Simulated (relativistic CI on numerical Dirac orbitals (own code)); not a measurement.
Inner-shell lines of Md84+

These numbers are calculated, not measured: Dirac-Coulomb-Breit CI, orbitals from a KLI potential per configuration, model QED (radiative potential, 1s self-energy scaled to tabulated hydrogen-like ionisation energies), valence Slater integrals scaled by 0.85 (own radial code, finite nucleus).

Configuration list (outside the closed core 2s2 2p6): 1s2 3s2 3p5, 1s 3s2 3p6, 1s 3s2 3p5 4p, 1s 3s 3p6 4p, 1s2 3s 3p6. Levels of other configurations are missing.

The table holds the strongest lines. The upper levels have an inner-shell vacancy. Auger decay, open to those above the ionisation limit, is not computed, and radiative decays to configurations outside the model are missing too. Absolute energies can be off by a few tenths of a per cent, and at this charge the scaling can make term splittings too narrow, so close lines can change order. LS names give the leading component, which can be well under half, for lower levels too. Brackets number the levels in order of energy.

```
    λ (Å)                      Upper                    Lower   A (s⁻¹)  gA (s⁻¹)
0.0888153      1s 3s2 3p6 2S_1/2 [4]  1s2 3s2 3p5 2P°_1/2 [2]  1.21e+16  2.42e+16
0.0877703      1s 3s2 3p6 2S_1/2 [4]  1s2 3s2 3p5 2P°_3/2 [1]  2.53e+16  5.07e+16
0.0847878   1s 3s2 3p5 4p 2D_5/2 [5]  1s2 3s2 3p5 2P°_3/2 [1]  2.83e+15  1.70e+16
0.0847853   1s 3s2 3p5 4p 4P_3/2 [6]  1s2 3s2 3p5 2P°_3/2 [1]  2.06e+15  8.24e+15
0.0847822  1s 3s 3p6 4p 4P°_3/2 [19]    1s2 3s 3p6 2S_1/2 [3]  2.84e+15  1.13e+16
0.0847789   1s 3s2 3p5 4p 2P_1/2 [7]  1s2 3s2 3p5 2P°_3/2 [1]  2.89e+15  5.79e+15
0.0847527  1s 3s2 3p5 4p 4D_3/2 [16]  1s2 3s2 3p5 2P°_1/2 [2]  2.83e+15  1.13e+16
0.0847402  1s 3s 3p6 4p 2P°_1/2 [21]    1s2 3s 3p6 2S_1/2 [3]  1.87e+15  3.73e+15
0.0847243  1s 3s2 3p5 4p 4D_1/2 [18]  1s2 3s2 3p5 2P°_1/2 [2]  2.68e+15  5.35e+15
0.0843988  1s 3s2 3p5 4p 2P_3/2 [10]  1s2 3s2 3p5 2P°_3/2 [1]  3.03e+15  1.21e+16
0.0843961  1s 3s2 3p5 4p 4P_5/2 [11]  1s2 3s2 3p5 2P°_3/2 [1]  2.53e+15  1.52e+16
0.0843937  1s 3s2 3p5 4p 2P_1/2 [12]  1s2 3s2 3p5 2P°_3/2 [1]  5.11e+15  1.02e+16
0.0843904  1s 3s 3p6 4p 2P°_3/2 [27]    1s2 3s 3p6 2S_1/2 [3]  4.15e+15  1.66e+16
0.0843894  1s 3s2 3p5 4p 2D_5/2 [13]  1s2 3s2 3p5 2P°_3/2 [1]  4.14e+15  2.48e+16
0.0843877  1s 3s 3p6 4p 2P°_1/2 [28]    1s2 3s 3p6 2S_1/2 [3]  6.69e+15  1.34e+16
0.0843865  1s 3s2 3p5 4p 2P_3/2 [14]  1s2 3s2 3p5 2P°_3/2 [1]  3.69e+15  1.47e+16
0.0843614  1s 3s2 3p5 4p 2D_3/2 [23]  1s2 3s2 3p5 2P°_1/2 [2]  3.47e+15  1.39e+16
  0.08436  1s 3s2 3p5 4p 2P_1/2 [24]  1s2 3s2 3p5 2P°_1/2 [2]  6.68e+15  1.34e+16
0.0843527  1s 3s 3p6 4p 2P°_3/2 [29]    1s2 3s 3p6 2S_1/2 [3]  2.55e+15  1.02e+16
0.0843402  1s 3s2 3p5 4p 2D_3/2 [25]  1s2 3s2 3p5 2P°_1/2 [2]  3.21e+15  1.28e+16
```

Run time: the run behind this took 0.27 s (wall time) on one thread (processor not recorded).
